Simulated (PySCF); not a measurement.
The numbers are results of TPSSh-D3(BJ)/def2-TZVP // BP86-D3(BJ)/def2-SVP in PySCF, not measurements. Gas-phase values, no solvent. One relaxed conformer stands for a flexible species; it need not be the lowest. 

Reference species: [Ti(OCH3)4] (neutral, multiplicity 1).

* **charge on the central atom (Mulliken)**: 1.56 e
* **mean distance from the central atom to its bonded neighbours**: 1.803 Å
* **coordination number**: 4

Changed species: [Nb(=O)(OCH3)3] (M = Nb, oxo; the reference has M = Ti).

Problem. Predict the effect on the charge on the central atom (Mulliken), mean distance from the central atom to its bonded neighbours and coordination number.

Solution. the charge on the central atom (Mulliken) increases by 0.22 e, to 1.78 e; the mean distance from the central atom to its bonded neighbours goes up by 0.059 Å, to 1.862 Å; the coordination number hardly moves.
